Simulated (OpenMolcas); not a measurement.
How basis sets differ on CH6FNSi (SMILES CN[SiH2]F)

CH6FNSi: 10 atoms, total charge 0, spin state singlet. As SMILES, `CN[SiH2]F`. The shape is that of a PBE0-D4/def2-TZVP optimisation. This is one conformer, not always the lowest.

Each level gives the HOMO–LUMO gap (eV). The values are calculated.

```tsv
level	kind	program	value (eV)	CPU time
HF/ANO-RCC-MB (DKH2)	Hartree–Fock	OpenMolcas	18.87	2.2 s
HF/ANO-XS-MB (DKH2)	Hartree–Fock	OpenMolcas	18.50	3 s
HF/STO-3G	Hartree–Fock	OpenMolcas	21.40	2.9 s
HF/3-21G	Hartree–Fock	OpenMolcas	16.22	3.8 s
HF/cc-pVDZ	Hartree–Fock	OpenMolcas	15.25	12 s
```

The values span 15.25 to 21.40 eV. A Hartree–Fock LUMO above zero doesn't converge with the basis: it sinks as sets grow more diffuse. Orbital gaps aren't excitation energies. Times are those of the runs behind each value, whatever else they computed, on shared processors of several kinds: orders of magnitude only.

Hardware for the timed runs behind this: one thread of various AMD EPYC and Intel Xeon processors. The hosts were shared with other jobs.
